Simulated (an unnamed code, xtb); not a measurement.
One start relaxed at several levels (xtb for GFN2-xTB, else the unnamed code in def2-TZVP with def2 ECPs; the unnamed code runs unrestricted): GaI2 (intended: SMILES [I][Ga][I]), all coordinates scaled by 1.25.

```xyz
3

Ga    -0.3873     0.9945    -0.2959
I     -2.3653    -1.6149    -0.2804
I      2.7526     0.6204     0.5763
```
Charge 0, spin multiplicity 2.

Bonds are judged by distance (1.2 times the sum of covalent radii, 1.32 for bridging hydrogen, 1.5 where pieces are held stiffly; atoms across a flat four-ring of two O, N, S or halogen bridges, and doubly bridged s-block atoms, are not joined).

The multiplicity alone is fixed; the levels may sit in different spatial states.

```tsv
level	first stationary point	lowering from it (kcal/mol)	final structure	point group	Ga–I bonds (Å)	lowest mode (cm⁻¹)	rough cost (core-s, shared machine)
GFN2-xTB	minimum	0.0	same bonds	C2v	2.620 to 2.621	42	-
PBE	minimum	0.0	same bonds	C2v	2.561	51	200
B3LYP (VWN5)	minimum	0.0	same bonds	C2v	2.573	52	300
```

Spin–orbit coupling is left out, which matters for heavy atoms.
GFN2-xTB: This xTB method has no spin polarisation; the multiplicity only sets the occupations.
PBE, B3LYP (VWN5): At the end point <S²> = 0.75.
